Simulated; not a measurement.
A set of 12 reactions (group exchange), with CCSD(T)/CBS values in kJ/mol:

```json
{"reaction": "`[SiH3]OC[SiH2]S` + `NC1=CC1` → `S[SiH2]C1=CC1` + `NCO[SiH3]`", "ΔE": "-36.3"}
{"reaction": "`F[CH2][Zn][F]` + `CI` → `FCCI` + `[F][ZnH]`", "ΔE": "-13.5"}
{"reaction": "`O=C[SiH2][SiH2][SiH3]` + `O[CH2][GeH3]` → `O[CH2][GeH2][SiH3]` + `O=C[SiH2][SiH3]`", "ΔE": "-4.8"}
{"reaction": "`CCCCCCCC#N` + `C=CCCC` → `C=CCCCCCCCCCC` + `C#N`", "ΔE": "41.0"}
{"reaction": "`BOB` + `C=CCF` → `B/C=C/CF` + `BO`", "ΔE": "80.0"}
{"reaction": "`C[O][In]([F])[Cl]` + `C=CCC=O` → `C=[CH][In]([F])[Cl]` + `COCC=O`", "ΔE": "62.6"}
{"reaction": "`BN=C` + `CB(O)C=O` → `BB(C)O` + `C=NC=O`", "ΔE": "152.4"}
{"reaction": "`N=C(F)CO` + SiH₄ → `N=C(F)[SiH3]` + CH₃OH", "ΔE": "3.9"}
{"reaction": "`C#C[O][GeH2][SiH3]` + `CNC=N` → `C[NH][GeH2][SiH3]` + `C#COC=N`", "ΔE": "72.7"}
{"reaction": "`CB(S)CCl` + `[NH2][GaH2]` → `[NH2][GaH][CH2]Cl` + `CBS`", "ΔE": "19.6"}
{"reaction": "`CS[SiH](O)F` + `ClC1C=C1` → `CS[SiH2]O` + `FC1=CC1Cl`", "ΔE": "256.4"}
{"reaction": "`F[Si@H]1[GaH][C@@H]1[SiH3]` + `[F][InH2]` → `[F][InH][SiH3]` + `F[SiH]1[CH2][GaH]1`", "ΔE": "-7.2"}
```

Isolated molecules relaxed with PBE0-D4/def2-TZVP; ΔE leaves out vibrations. CCSD(T)/CBS is the MP2 limit (def2-TZVPP, def2-QZVPP) plus CCSD(T) − MP2 in def2-TZVPP, frozen cores. This one scheme is used for every species. DFT in def2-TZVPP. def2 core potentials past Kr. For Ga, Ge, I, In outer-core shells are correlated without core-valence functions, which leaves a few kJ/mol of doubt a bond. Scalar relativity is left out up to krypton. One conformer a species, not always the lowest.

(1) Give the mean, mean absolute and largest difference (level minus CCSD(T)/CBS, kJ/mol) for: PBE-D4, r2SCAN-D4, PBE0-D4, ωB97X-V, B2PLYP, PBE, PBE0, MP2/def2-TZVPP, SCS-MP2/def2-TZVPP, CCSD/def2-TZVPP, CCSD(T)/def2-TZVPP, HF/def2-QZVPP, MP2/def2-QZVPP, MP2/CBS(def2). (Best estimate.)

The largest T1 diagnostic in the set is 0.018, for `[F][ZnH]` (customary mark 0.02).

CCSD(T)/CBS is a level of theory with its own doubt, and the functionals carry their triple-zeta basis error, so these figures describe this set and don't rank the functionals.

Answers

(1) Computed: 
```
             level  mean  mean absolute  largest
            PBE-D4  -0.9            9.3    -32.1
         r2SCAN-D4   1.5            5.9    -13.5
           PBE0-D4   0.2            7.7    -21.4
           ωB97X-V   0.1            5.3    -13.8
            B2PLYP   1.6            4.5     19.5
               PBE  -0.4           10.9    -32.8
              PBE0   0.7            9.1     26.4
    MP2/def2-TZVPP   0.4            2.3      5.3
SCS-MP2/def2-TZVPP  -0.2            2.6      4.9
   CCSD/def2-TZVPP  -0.7            2.8     -7.2
CCSD(T)/def2-TZVPP  -1.3            2.6     -7.4
     HF/def2-QZVPP   3.2           10.5     40.5
    MP2/def2-QZVPP   1.4            2.2      6.0
     MP2/CBS(def2)   1.7            2.6      8.4
```

Wall times of runs on species here (3 to 36 atoms): PBE-D4/def2-TZVPP single point (48 runs), 0.35 to 23 s each on 2 to 11 threads, plus one NVIDIA H100 GPU for 2 of the runs; r2SCAN-D4/def2-TZVPP single point (48 runs), 0.6 to 24 s each on 2 to 11 threads, plus one NVIDIA H100 GPU for 2 of the runs; wB97X-V/def2-TZVPP single point (48 runs), 0.85 to 27 s each on 2 to 11 threads, plus one NVIDIA H100 GPU for 2 of the runs; PBE0-D4/def2-TZVP relaxation (48 runs), 1.3 s to 2.3 min each on 2 to 11 threads, plus one NVIDIA H100 GPU for 3 of the runs; CCSD(T)/def2-QZVPP single point (9 runs), 3.6 to 87 s each on 2 to 4 threads, plus one NVIDIA H100 GPU for one of the runs; PBE0-D4/def2-TZVP vibrational analysis (37 runs), 3.6 s to 4.9 min each on 2 to 4 threads. They ran on various AMD EPYC, Arm Neoverse and Intel Xeon processors (where recorded). Some hosts and some GPUs were shared with other jobs. The program was a development build.
